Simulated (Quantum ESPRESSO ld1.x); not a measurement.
The run below uses ld1.x (Quantum ESPRESSO 7.5).

```
 &input
    atom='Pa',
    iswitch=1,
    rel=1,
    lsd=1,
    dft='PZ',
    config='[Rn] 5f2 7s2',
    latt=1,
    prefix='ld1',
    max_out_wfc=37,
    file_charge='ld1.rho',
 /
```

Command: `OMP_NUM_THREADS=1 ld1.x < ld1.in > ld1.out`

It prints:

```
     Program LD1 v.7.5 starts

     --------------------------- All-electron run ----------------------------

     scalar relativistic calculation

     atomic number is 91.00
     dft =PZ   lsd =1 sic =0 latt =1  beta=0.20 tr2=1.0E-14
     Exchange-correlation= PZ
                           (   1   1   0   0   0   0   0)
     mesh =2141 r(mesh) = 100.39782 a.u. xmin = -8.00 dx = 0.00800
     1 Ry =  13.60569312 eV, c = 137.03599908

     n l     nl                  e(Ry)          e(Ha)          e(eV)
     1 0     1S 1( 1.00)     -8303.7546     -4151.8773   -112978.3370
     2 0     2S 1( 1.00)     -1546.6444      -773.3222    -21043.1685
     2 1     2P 1( 3.00)     -1289.5052      -644.7526    -17544.6115
     3 0     3S 1( 1.00)      -389.3899      -194.6949     -5297.9192
     3 1     3P 1( 3.00)      -317.8536      -158.9268     -4324.6184
     4 0     4S 1( 1.00)       -98.8411       -49.4205     -1344.8014
     4 1     4P 1( 3.00)       -75.4707       -37.7354     -1026.8312
     3 2     3D 1( 5.00)      -254.8491      -127.4246     -3467.3988
     5 0     5S 1( 1.00)       -22.2605       -11.1302      -302.8689
     5 1     5P 1( 3.00)       -15.0734        -7.5367      -205.0841
     4 2     4D 1( 5.00)       -51.6482       -25.8241      -702.7091
     6 0     6S 1( 1.00)        -3.9888        -1.9944       -54.2703
     5 2     5D 1( 5.00)        -7.4564        -3.7282      -101.4490
     4 3     4F 1( 7.00)       -26.2489       -13.1245      -357.1351
     6 1     6P 1( 3.00)        -2.2533        -1.1266       -30.6572
     5 3     5F 1( 2.00)        -0.7863        -0.3932       -10.6986
     7 0     7S 1( 1.00)        -0.8028        -0.4014       -10.9228
     1 0     1S 2( 1.00)     -8303.7547     -4151.8773   -112978.3377
     2 0     2S 2( 1.00)     -1546.6439      -773.3219    -21043.1621
     2 1     2P 2( 3.00)     -1289.5048      -644.7524    -17544.6060
     3 0     3S 2( 1.00)      -389.3790      -194.6895     -5297.7715
     3 1     3P 2( 3.00)      -317.8424      -158.9212     -4324.4667
     4 0     4S 2( 1.00)       -98.8328       -49.4164     -1344.6885
     4 1     4P 2( 3.00)       -75.4631       -37.7316     -1026.7278
     3 2     3D 2( 5.00)      -254.8402      -127.4201     -3467.2777
     5 0     5S 2( 1.00)       -22.2217       -11.1108      -302.3413
     5 1     5P 2( 3.00)       -15.0227        -7.5113      -204.3941
     4 2     4D 2( 5.00)       -51.6399       -25.8200      -702.5972
     6 0     6S 2( 1.00)        -3.9163        -1.9581       -53.2837
     5 2     5D 2( 5.00)        -7.3921        -3.6960      -100.5740
     4 3     4F 2( 7.00)       -26.2373       -13.1186      -356.9764
     6 1     6P 2( 3.00)        -2.1946        -1.0973       -29.8594
     5 3     5F 2( 0.00)        -0.7194        -0.3597        -9.7884
     7 0     7S 2( 1.00)        -0.7908        -0.3954       -10.7590

     final scf error:  8.4E-15 reached in  32 iterations

     Etot =  -54384.258500 Ry,  -27192.129250 Ha, -739935.531876 eV
     Total magnetization:    2.00 Bohr mag.

     Ekin =   63733.760660 Ry,   31866.880330 Ha,  867141.989120 eV
     Encl = -137459.108694 Ry,  -68729.554347 Ha,-1870226.449857 eV
     Eh   =   20238.935016 Ry,   10119.467508 Ha,  275364.738960 eV
     Exc  =    -897.845482 Ry,    -448.922741 Ha,  -12215.810099 eV

     normalization and overlap integrals

     s(1S/1S) =  1.000000  <r> =   0.0139  <r2> =    0.0003  r(max) =   0.0083
     s(1S/2S) = -0.052713
     s(1S/3S) = -0.023052
     s(1S/4S) = -0.011694
     s(1S/5S) = -0.005840
     s(1S/6S) = -0.002618
     s(1S/7S) = -0.000927
     s(2S/2S) =  1.000000  <r> =   0.0582  <r2> =    0.0040  r(max) =   0.0491
     s(2S/3S) = -0.015157
     s(2S/4S) = -0.007310
     s(2S/5S) = -0.003608
     s(2S/6S) = -0.001613
     s(2S/7S) = -0.000571
     s(2P/2P) =  1.000000  <r> =   0.0541  <r2> =    0.0036  r(max) =   0.0418
     s(2P/3P) = -0.011454
     s(2P/4P) = -0.005263
     s(2P/5P) = -0.002481
     s(2P/6P) = -0.001000
     s(3S/3S) =  1.000000  <r> =   0.1503  <r2> =    0.0259  r(max) =   0.1388
     s(3S/4S) = -0.005424
     s(3S/5S) = -0.002572
     s(3S/6S) = -0.001140
     s(3S/7S) = -0.000403
     s(3P/3P) =  1.000000  <r> =   0.1543  <r2> =    0.0276  r(max) =   0.1410
     s(3P/4P) = -0.004459
     s(3P/5P) = -0.002020
     s(3P/6P) = -0.000808
     s(4S/4S) =  1.000000  <r> =   0.3260  <r2> =    0.1199  r(max) =   0.3089
     s(4S/5S) = -0.001877
     s(4S/6S) = -0.000811
     s(4S/7S) = -0.000285
     s(4P/4P) =  1.000000  <r> =   0.3509  <r2> =    0.1398  r(max) =   0.3293
     s(4P/5P) = -0.001506
     s(4P/6P) = -0.000589
     s(3D/3D) =  1.000000  <r> =   0.1403  <r2> =    0.0230  r(max) =   0.1155
     s(3D/4D) = -0.003279
     s(3D/5D) = -0.001306
     s(5S/5S) =  1.000000  <r> =   0.6817  <r2> =    0.5193  r(max) =   0.6448
     s(5S/6S) = -0.000532
     s(5S/7S) = -0.000185
     s(5P/5P) =  1.000000  <r> =   0.7683  <r2> =    0.6625  r(max) =   0.7154
     s(5P/6P) = -0.000378
     s(4D/4D) =  1.000000  <r> =   0.3644  <r2> =    0.1528  r(max) =   0.3346
     s(4D/5D) = -0.001086
     s(6S/6S) =  1.000000  <r> =   1.5022  <r2> =    2.5188  r(max) =   1.3787
     s(6S/7S) = -0.000103
     s(5D/5D) =  1.000000  <r> =   0.9076  <r2> =    0.9358  r(max) =   0.8131
     s(4F/4F) =  1.000000  <r> =   0.3623  <r2> =    0.1540  r(max) =   0.2897
     s(4F/5F) = -0.000497
     s(6P/6P) =  1.000000  <r> =   1.8436  <r2> =    3.8199  r(max) =   1.6440
     s(5F/5F) =  1.000000  <r> =   1.5440  <r2> =    2.9797  r(max) =   1.1109
     s(7S/7S) =  1.000000  <r> =   3.9046  <r2> =   17.1254  r(max) =   3.4046
     s(1S/1S) =  1.000000  <r> =   0.0139  <r2> =    0.0003  r(max) =   0.0083
     s(1S/2S) = -0.052713
     s(1S/3S) = -0.023052
     s(1S/4S) = -0.011693
     s(1S/5S) = -0.005847
     s(1S/6S) = -0.002609
     s(1S/7S) = -0.000908
     s(2S/2S) =  1.000000  <r> =   0.0582  <r2> =    0.0040  r(max) =   0.0491
     s(2S/3S) = -0.015157
     s(2S/4S) = -0.007309
     s(2S/5S) = -0.003612
     s(2S/6S) = -0.001607
     s(2S/7S) = -0.000559
     s(2P/2P) =  1.000000  <r> =   0.0541  <r2> =    0.0036  r(max) =   0.0418
     s(2P/3P) = -0.011454
     s(2P/4P) = -0.005263
     s(2P/5P) = -0.002485
     s(2P/6P) = -0.000992
     s(3S/3S) =  1.000000  <r> =   0.1503  <r2> =    0.0259  r(max) =   0.1388
     s(3S/4S) = -0.005424
     s(3S/5S) = -0.002575
     s(3S/6S) = -0.001136
     s(3S/7S) = -0.000395
     s(3P/3P) =  1.000000  <r> =   0.1543  <r2> =    0.0276  r(max) =   0.1410
     s(3P/4P) = -0.004459
     s(3P/5P) = -0.002023
     s(3P/6P) = -0.000801
     s(4S/4S) =  1.000000  <r> =   0.3260  <r2> =    0.1199  r(max) =   0.3089
     s(4S/5S) = -0.001878
     s(4S/6S) = -0.000808
     s(4S/7S) = -0.000280
     s(4P/4P) =  1.000000  <r> =   0.3509  <r2> =    0.1398  r(max) =   0.3293
     s(4P/5P) = -0.001508
     s(4P/6P) = -0.000584
     s(3D/3D) =  1.000000  <r> =   0.1403  <r2> =    0.0230  r(max) =   0.1155
     s(3D/4D) = -0.003279
     s(3D/5D) = -0.001309
     s(5S/5S) =  1.000000  <r> =   0.6812  <r2> =    0.5186  r(max) =   0.6448
     s(5S/6S) = -0.000531
     s(5S/7S) = -0.000181
     s(5P/5P) =  1.000000  <r> =   0.7675  <r2> =    0.6612  r(max) =   0.7154
     s(5P/6P) = -0.000376
     s(4D/4D) =  1.000000  <r> =   0.3644  <r2> =    0.1528  r(max) =   0.3346
     s(4D/5D) = -0.001088
     s(6S/6S) =  1.000000  <r> =   1.5058  <r2> =    2.5319  r(max) =   1.3787
     s(6S/7S) = -0.000100
     s(5D/5D) =  1.000000  <r> =   0.9064  <r2> =    0.9336  r(max) =   0.8131
     s(4F/4F) =  1.000000  <r> =   0.3623  <r2> =    0.1539  r(max) =   0.2897
     s(4F/5F) = -0.000493
     s(6P/6P) =  1.000000  <r> =   1.8545  <r2> =    3.8681  r(max) =   1.6440
     s(5F/5F) =  1.000000  <r> =   1.5743  <r2> =    3.1358  r(max) =   1.1109
     s(7S/7S) =  1.000000  <r> =   3.9549  <r2> =   17.5647  r(max) =   3.4320

     ------------------------ End of All-electron run ------------------------
```

Run on one thread of a shared host, so times are rough (Intel(R) Xeon(R) Processor @ 2.60GHz): 0.99 s of CPU time, 1.3 s wall, 32 iterations on 2141 mesh points.
